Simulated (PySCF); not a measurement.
# CH$_{9}$B$_{6}$N: computed shieldings and shifts

CH9B6N, point group Cs.

Bonds: B1-B2, B1-B5, B1-B6, B1-H14, B2-B4, B2-B5, B2-H14, B2-H15, B3-B4, B3-B5, B3-B6, B3-H16, B3-H17, B4-B5, B4-H15, B4-H16, B5-B6, B5-C11, B6-H17, C11-N12. B1 carries H7; B2 carries H8; B3 carries H9; B4 carries H10; B6 carries H13.

GIAO calculations in PySCF 2.14.0 with density-fitted response routines on the PBE0-D3(BJ)/def2-SVP structure: isolated species, non-relativistic, equivalent atoms averaged; basis pcSseg-1.

(1) Give the isotropic shieldings (ppm) with B3LYP, PBE0.

(2) And the chemical shifts, against references computed in the same way?

(3) Which part of the shielding of N12 depends on the functional?

(4) What couplings does B3LYP/pcJ-1 (spin–dipole term only in couplings to heteroatoms) give?

Answers

(1) 
| atoms | environment | B3LYP | PBE0 |
| --- | --- | --- | --- |
| N12 | nitrogen bonded to C | -79.3 | -76.5 |
| C11 | carbon bonded to B, N | 56.4 | 59.4 |
| B1/B6 | boron bonded to 3 B, 2 H | 77.9 | 81.4 |
| B2/B3 | boron bonded to 3 B, 3 H | 82.7 | 86.9 |
| B4 | boron bonded to 3 B, 3 H | 109.5 | 113.0 |
| B5 | boron bonded to C, 5 B | 154.3 | 157.5 |
| H8/H9 | hydrogen on a boron bonded to 3 B | 26.30 | 26.02 |
| H7/H13 | hydrogen on a boron bonded to 3 B | 26.34 | 25.99 |
| H10 | hydrogen on a boron bonded to 3 B | 27.96 | 27.68 |
| H15/H16 | bridging hydrogen | 31.14 | 30.95 |
| H14/H17 | bridging hydrogen | 33.73 | 33.58 |
| HOMO–LUMO gap (eV) | – | 5.89 | 6.24 |

(2) 
```
  atoms  nucleus, reference  B3LYP   PBE0
    N12            ¹⁵N, NH3  342.8  342.2
    C11            ¹³C, TMS  122.8  125.0
  B1/B6       ¹¹B, BF3·OEt2   19.9   19.3
  B2/B3       ¹¹B, BF3·OEt2   15.1   13.8
     B4       ¹¹B, BF3·OEt2  -11.7  -12.2
     B5       ¹¹B, BF3·OEt2  -56.5  -56.7
  H8/H9             ¹H, TMS   5.08   5.25
 H7/H13             ¹H, TMS   5.05   5.28
    H10             ¹H, TMS   3.43   3.59
H15/H16             ¹H, TMS   0.25   0.31
H14/H17             ¹H, TMS  -2.35  -2.31
```

(3) Diamagnetic: B3LYP 340, PBE0 339 ppm; paramagnetic: B3LYP -419, PBE0 -415 ppm.

(4) ¹J(B2,H8) = 182.5, ¹J(B4,H10) = 177.2, ¹J(B1,H7) = 173.7, ¹J(B5,C11) = 116.4, ¹J(B1,B6) = 58.3, ¹J(B2,H14) = 52.7, ¹J(B4,H15) = 51.4, ¹J(B1,H14) = 47.4, ¹J(B2,H15) = 34.3, ¹J(B2,B5) = 26.2, ¹J(B4,B5) = 19.9, ¹J(C11,N12) = -18.2, ¹J(B1,B5) = 9.6, ¹J(B2,B4) = 6.1 Hz (averaged over equivalent pairs; isotopes ¹¹B, ¹H, ¹³C, ¹⁵N).

Experimental scales use liquid or dissolved standards, which lie at an offset from isolated NH3 (liquid NH3: subtract about 20 ppm). Unscaled 15N shifts of sp2 nitrogen come out 20 to 40 ppm too high even then.

Wall-clock times with 17 atoms in the input: B3LYP/pcSseg-1 NMR shielding, 24 s; PBE0/pcSseg-1 NMR shielding, 38 s; B3LYP/pcJ-1 indirect spin-spin coupling, 98 s. They ran on one thread of Intel Xeon Platinum 8488C. This isn't a like-for-like benchmark. The hosts were shared, so the times are rough.
